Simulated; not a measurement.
Gas-phase electronic energies from the program, PBE0-D4/def2-TZVP geometries. CCSD(T)/CBS adds triple-zeta CCSD(T) − MP2 to the extrapolated MP2 energy (def2 sets, frozen cores). This one scheme is used for every species. DFT in def2-TZVPP. B3LYP here is the variant with VWN-RPA as its local correlation; programs differ in this. HSE06 is defined as in plane-wave codes. Each species was taken in one conformer, which may not be the lowest.

`C=C[SiH2]O[SiH2]F` + `O=CO` → `O=CO[SiH2]F` + `C=C[SiH2]O`  (ligand exchange at the Si–O bond)

```json
{"level": "LDA (SPW92)", "ΔE (kcal/mol)": "9.0", "difference from CCSD(T)/CBS": "-0.1"}
{"level": "PBE-D4", "ΔE (kcal/mol)": "9.2", "difference from CCSD(T)/CBS": "0.1"}
{"level": "revPBE-D4", "ΔE (kcal/mol)": "8.9", "difference from CCSD(T)/CBS": "-0.2"}
{"level": "BLYP-D4", "ΔE (kcal/mol)": "9.5", "difference from CCSD(T)/CBS": "0.4"}
{"level": "r2SCAN-D4", "ΔE (kcal/mol)": "9.4", "difference from CCSD(T)/CBS": "0.3"}
{"level": "B97M-V", "ΔE (kcal/mol)": "9.7", "difference from CCSD(T)/CBS": "0.6"}
{"level": "PBE0-D4", "ΔE (kcal/mol)": "9.6", "difference from CCSD(T)/CBS": "0.5"}
{"level": "B3LYP-D4", "ΔE (kcal/mol)": "9.9", "difference from CCSD(T)/CBS": "0.8"}
{"level": "r2SCANh-D4", "ΔE (kcal/mol)": "9.5", "difference from CCSD(T)/CBS": "0.4"}
{"level": "r2SCAN0-D4", "ΔE (kcal/mol)": "9.7", "difference from CCSD(T)/CBS": "0.6"}
{"level": "HSE06-D4", "ΔE (kcal/mol)": "9.7", "difference from CCSD(T)/CBS": "0.6"}
{"level": "BHLYP-D4", "ΔE (kcal/mol)": "10.5", "difference from CCSD(T)/CBS": "1.4"}
{"level": "CAM-B3LYP-D4", "ΔE (kcal/mol)": "10.0", "difference from CCSD(T)/CBS": "0.9"}
{"level": "ωB97X-V", "ΔE (kcal/mol)": "9.2", "difference from CCSD(T)/CBS": "0.1"}
{"level": "PBE-QIDH", "ΔE (kcal/mol)": "9.4", "difference from CCSD(T)/CBS": "0.3"}
{"level": "PBE", "ΔE (kcal/mol)": "8.9", "difference from CCSD(T)/CBS": "-0.2"}
{"level": "revPBE", "ΔE (kcal/mol)": "8.9", "difference from CCSD(T)/CBS": "-0.2"}
{"level": "BLYP", "ΔE (kcal/mol)": "9.2", "difference from CCSD(T)/CBS": "0.1"}
{"level": "r2SCAN", "ΔE (kcal/mol)": "9.2", "difference from CCSD(T)/CBS": "0.1"}
{"level": "PBE0", "ΔE (kcal/mol)": "9.3", "difference from CCSD(T)/CBS": "0.2"}
{"level": "B3LYP", "ΔE (kcal/mol)": "9.5", "difference from CCSD(T)/CBS": "0.4"}
{"level": "r2SCANh", "ΔE (kcal/mol)": "9.3", "difference from CCSD(T)/CBS": "0.2"}
{"level": "r2SCAN0", "ΔE (kcal/mol)": "9.5", "difference from CCSD(T)/CBS": "0.4"}
{"level": "HSE06", "ΔE (kcal/mol)": "9.3", "difference from CCSD(T)/CBS": "0.2"}
{"level": "BHLYP", "ΔE (kcal/mol)": "9.9", "difference from CCSD(T)/CBS": "0.8"}
{"level": "CAM-B3LYP", "ΔE (kcal/mol)": "9.6", "difference from CCSD(T)/CBS": "0.5"}
{"level": "LC-ωPBE", "ΔE (kcal/mol)": "9.4", "difference from CCSD(T)/CBS": "0.3"}
{"level": "RPA@PBE/def2-TZVPP", "ΔE (kcal/mol)": "8.8", "difference from CCSD(T)/CBS": "-0.3"}
{"level": "MP2/def2-SVP", "ΔE (kcal/mol)": "9.8", "difference from CCSD(T)/CBS": "0.7"}
{"level": "CCSD/def2-SVP", "ΔE (kcal/mol)": "10.0", "difference from CCSD(T)/CBS": "0.9"}
{"level": "CCSD(T)/def2-SVP", "ΔE (kcal/mol)": "9.8", "difference from CCSD(T)/CBS": "0.7"}
{"level": "MP2/def2-TZVPP", "ΔE (kcal/mol)": "9.0", "difference from CCSD(T)/CBS": "-0.1"}
{"level": "SCS-MP2/def2-TZVPP", "ΔE (kcal/mol)": "9.1", "difference from CCSD(T)/CBS": "0.0"}
{"level": "CCSD/def2-TZVPP", "ΔE (kcal/mol)": "9.3", "difference from CCSD(T)/CBS": "0.2"}
{"level": "CCSD(T)/def2-TZVPP", "ΔE (kcal/mol)": "9.0", "difference from CCSD(T)/CBS": "-0.1"}
{"level": "HF/def2-QZVPP", "ΔE (kcal/mol)": "10.6", "difference from CCSD(T)/CBS": "1.5"}
{"level": "MP2/def2-QZVPP", "ΔE (kcal/mol)": "9.1", "difference from CCSD(T)/CBS": "0.0"}
{"level": "SCS-MP2/def2-QZVPP", "ΔE (kcal/mol)": "9.3", "difference from CCSD(T)/CBS": "0.2"}
{"level": "HF/CBS(def2)", "ΔE (kcal/mol)": "10.6", "difference from CCSD(T)/CBS": "1.5"}
{"level": "CCSD/CBS(def2)", "ΔE (kcal/mol)": "9.4", "difference from CCSD(T)/CBS": "0.3"}
{"level": "CCSD(T)/CBS", "ΔE (kcal/mol)": "9.1", "difference from CCSD(T)/CBS": "0"}
```

Task: What do rigid-rotor, harmonic-oscillator terms from PBE0-D4/def2-TZVP frequencies (298.15 K, 1 bar) make of the CCSD(T)/CBS value? (Estimate.)

Result: the program gave: ΔZPE = -0.7 kcal/mol, ΔH = +8.3 kcal/mol, ΔS = -16 J/(mol·K), ΔG = +9.5 kcal/mol. Modes under 50 cm⁻¹ make the entropy rough.

Largest T1 diagnostic among the species: 0.016.

In def2-TZVPP, CCSD(T) changes the Hartree–Fock value by −1.4 kcal/mol (the triples alone add −0.3 kcal/mol) and MP2 changes it by −1.5 kcal/mol. Leaving LDA and LC-ωPBE aside and taking each functional with its dispersion term where it has one, the values spread over 1.6 kcal/mol, from revPBE-D4 to BHLYP-D4.

CCSD(T)/CBS has its own doubt, a few kJ/mol and more with outer-core shells, so smaller differences from it don't rank the levels.

Wall-clock times of runs on species here (5 to 13 atoms): BLYP-D4/def2-TZVPP single point (4 runs), 1.2 to 3.9 s each on 2 to 3 threads, plus one NVIDIA H100 GPU for one of the runs; revPBE-D4/def2-TZVPP single point (4 runs), 1.1 to 4.1 s each on 2 to 3 threads, plus one NVIDIA H100 GPU for one of the runs; r2SCANh-D4/def2-TZVPP single point (4 runs), 2.1 to 10 s each on 2 to 3 threads, plus one NVIDIA H100 GPU for one of the runs; r2SCAN0-D4/def2-TZVPP single point (4 runs), 2.4 to 9.5 s each on 2 to 3 threads, plus one NVIDIA H100 GPU for one of the runs; PBE0-D4/def2-TZVP relaxation (4 runs), 11 to 61 s each on 2 to 3 threads, plus one NVIDIA H100 GPU for one of the runs; CCSD(T)/def2-QZVPP single point (2 runs), 3.9 to 8 min each on 2 to 3 threads, plus one NVIDIA H100 GPU for one of the runs. They ran on AMD EPYC or Arm Neoverse V2 (where recorded). Some hosts and some GPUs were shared, and the program was a development build.
